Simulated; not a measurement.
Values are calculated unless marked as measured or tabulated.
Task: These are the eigenvalues of the occupied orbitals of an atom or ion with whole-number occupations (hartree). Code: a radial shooting solver on a logarithmic mesh with Libxc functionals. Model: scalar-relativistic Kohn-Sham, LB94 model potential, spin-polarised, spherical densities, finite nucleus; Fermi nuclear charge, rms radius of each element as measured or else 0.836 A^(1/3) + 0.57 fm.

1s up: -5006.705
1s down: -5006.699
2s up: -1068.222
2s down: -1068.185
2p up: -896.2667
2p down: -896.2166
3s up: -371.5633
3s down: -371.5355
3p up: -323.9179
3p down: -323.8972
3d up: -287.2258
3d down: -287.2072
4s up: -179.3696
4s down: -179.3046
4p up: -161.7153
4p down: -161.6282

Which element is it, and in what charge state? The configuration may be excited. Open shells, if any, are filled with parallel spins first.

Result: Z = 97, berkelium, charge +62: Bk62+ in [Ar] 3d10 4s2 4p5. The list shows which subshells hold electrons but not how many an open one holds; the 1s level, -5006.7 hartree, gives Z - s = 100.1 by -(Z - s)^2/2, which with screening and relativity narrows Z to a few neighbours, and the depths of the outer levels then fix element, charge and occupations together.

Cost: the calculation behind this took 0.23 s of wall time on one thread (processor not recorded).
